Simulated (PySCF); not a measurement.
Trends in electronic spectra. The calculation used TDDFT B3LYP/def2-SVPD, vertical, gas phase, core orbitals frozen in the response (PySCF 2.14.0, density-fitted response routines). Geometries: PBE0-D3(BJ)/def2-SVP; one conformer of each isolated species. Triplets are in the Tamm–Dancoff approximation. Atoms past krypton carry core potentials; spin–orbit coupling is left out.

Question: Rank by computed lowest singlet excitation energy, highest first.
A. `CC#[N]->[Cu][I]`
B. `OC1=CC(F)=CC=C1`
C. `[SiH3][AsH2]`
D. `C#CCS`
E. `C#CCN[SiH3]`
F. `C=C1C=C(C)/C1=C/SC`
G. `Cc1ccc(S)cc1C`
H. `CC1=CC(S)=C(C)C=C1`

Answer: C (6.21 eV), E (5.75 eV), D (5.29 eV), B (5.09 eV), H (4.81 eV), G (4.65 eV), F (3.93 eV), A (3.75 eV).

```tsv
SMILES	S1 (eV)	T1 (eV)	gap (eV)	first f ≥ 0.01 (nm)	HOMO (eV)	S1 mainly
[SiH3][AsH2]	6.21	5.40	7.07	200	-7.35	H→L+1 (72%)
C#CCN[SiH3]	5.75	5.24	6.81	215	-6.92	H→L (98%)
C#CCS	5.29	4.80	6.50	227	-6.85	H→L+1 (95%)
Oc1cccc(F)c1	5.09	4.08	5.90	244	-6.58	H→L (77%)
Cc1ccc(C)c(S)c1	4.81	–	5.59	247	-6.21	H→L+1 (63%)
Cc1ccc(S)cc1C	4.65	3.71	5.44	267	-5.93	H→L (84%)
C=C1C=C(C)/C1=C/SC	3.93	2.74	4.53	315	-5.47	H→L (70%)
CC#[N]->[Cu][I]	3.75	3.64	4.48	304	-5.80	H-1/H→L/L+1 (≥94%)
```

H and L stand for HOMO and LUMO; a dash means that no computed state gives the value. A slash joins orbitals within 0.01 eV of each other, whose weights are summed (≥ marks a lower bound).

- `[SiH3][AsH2]`: Löwdin shares by element: HOMO arsenic 64%, silicon 17%, hydrogen 13% or more; LUMO arsenic 35%, silicon 33%, hydrogen 16% or more (atoms not listed hold the other 16%).
- `C#CCN[SiH3]`: Löwdin shares by element: HOMO nitrogen 56%, silicon 10%, carbon 7% or more, hydrogen 6% or more (atoms not listed hold the other 21%); LUMO carbon 32%, silicon 23% (atoms not listed hold the other 45%).
- `C#CCS`: Löwdin shares by element: HOMO sulfur 74%, carbon 11% or more, hydrogen 6% or more; LUMO sulfur 36%, carbon 29% or more, hydrogen 14% or more (atoms not listed hold the other 21%).
- `Oc1cccc(F)c1`: Löwdin shares by element: HOMO carbon 53% or more, oxygen 17% (atoms not listed hold the other 30%); LUMO carbon 68% or more (atoms not listed hold the other 32%).
- `Cc1ccc(C)c(S)c1`: Löwdin shares by element: HOMO sulfur 39%, carbon 37% or more (atoms not listed hold the other 24%); LUMO carbon 64% or more (atoms not listed hold the other 36%).
- `Cc1ccc(S)cc1C`: Löwdin shares by element: HOMO carbon 37% or more, sulfur 37% (atoms not listed hold the other 26%); LUMO carbon 69% or more (atoms not listed hold the other 31%).
- `C=C1C=C(C)/C1=C/SC`: Löwdin shares by element: HOMO carbon 44% or more, sulfur 35% (atoms not listed hold the other 20%); LUMO carbon 68% or more (atoms not listed hold the other 32%).
- `CC#[N]->[Cu][I]`: for S1 the Löwdin share of copper is 12% in HOMO and 10% in LUMO+1.

Run times: 8 timed runs behind this (TDDFT B3LYP/def2-SVPD; inputs of 7 to 19 atoms) needed 8.4 s to 5.4 min of wall time each (median 78 s), on one thread of various Arm Neoverse and Intel Xeon processors (where recorded). Some hosts were shared with other jobs, which can slow a run.
